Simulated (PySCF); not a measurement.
Dipole moment and polarisability of ZrCpI3

ZrCpI3, C₅H₅I₃Zr (singlet state).
Structure used (PBE0-D3(BJ)/def2-SVP), in Å, numbered top down from 1:
```xyz
14
C5H5I3Zr angstrom
Zr     0.031    0.004   -1.314
C     -1.225   -0.090    0.824
C     -0.475    1.112    0.861
C      0.898    0.767    0.885
C      0.996   -0.649    0.883
C     -0.316   -1.178    0.852
H     -2.311   -0.166    0.774
H     -0.882    2.121    0.857
H      1.734    1.465    0.889
H      1.921   -1.224    0.889
H     -0.582   -2.233    0.837
I      2.565    0.003   -2.315
I     -1.176    2.173   -2.436
I     -1.197   -2.151   -2.443
```

Level: B3LYP/def2-SVPD (PySCF), static field, nuclei fixed, core orbitals frozen in the response. The polarisability tensor in these axes (au):

```
x   213.79   0.29   0.86
y     0.29 212.82  -0.07
z     0.86  -0.07 191.39
```

Task: Give the principal values, the mean and the anisotropy Δα = √{½[(α1 − α2)² + (α2 − α3)² + (α1 − α3)²]}.

Result: Principal values 191.35, 212.74 and 213.90 au; mean 206.00 au = 30.53 Å³ = 33.96 × 10⁻⁴⁰ C²·m²/J; Δα = 21.99 au (11 % of the mean).

Task: What is the dipole moment, and where does it point?

Result: (-0.11, -0.02, 4.01) D, 4.01 D in size, pointing from the negative to the positive side. Measured along this direction, the outermost atoms are I13, I14 and I12 at the negative end and H8, C3, C6, H11 and 6 more at the positive end.

Task: Rayleigh depolarisation ratio (linearly polarised light, static tensor)?

Result: ρ = 3Δα²/(45ᾱ² + 4Δα²) = 1450.7/(1909617 + 1934.2) = 0.000759.

Task: Form Σ f/ω² (atomic units) for the 10 lowest TDDFT singlets, given as eV and f, and set it beside the mean polarisability, which is this sum over all singlets: 3.31, 0.0001; 3.37, 0.0037; 3.38, 0.0032; 3.40, 0.0031; 3.58, 0.0110; 3.58, 0.0138; 3.78, 0.0001; 3.88, 0.0649; 3.90, 0.0636; 4.17, 0.0040.

Result: They add up to 8.54 au, 4.1 % of the 206.00 au; the largest single term is 3.19 au, from the state at 3.88 eV. Terms in order: 0.01, 0.24, 0.20, 0.20, 0.64, 0.80, 0.00, 3.19, 3.10, 0.17 au. Higher excitations give the rest. The strengths listed sum to 0.167.

Task: Orientational against electronic polarisability at 273 K (dilute gas, rigid molecules)?

Result: In Gaussian units μ²/3kT = 142.49 Å³ against 30.53 Å³, a ratio of 4.67; the Debye molar polarisation (4π/3)N_A(α + μ²/3kT) is 436.4 cm³/mol, leaving out the vibrational part.

Task: Molar refractivity from α?

Result: Lorentz–Lorenz: R = (4π/3)N_A α = 2.5225 cm³/(mol·Å³) × 30.53 Å³ = 77.0 cm³/mol, in the limit of long wavelengths.

Geometry: PBE0-D3(BJ)/def2-SVP; no solvent, vibrations or thermal averaging. Atoms past krypton carry effective core potentials; spin–orbit coupling is left out.

The TDDFT B3LYP/def2-SVPD run behind this (14 atoms in its input) needed 35 min (wall time) on one thread of Intel Xeon at 2.5 GHz, with a peak memory of 1.6 GiB. The host was shared with other jobs.
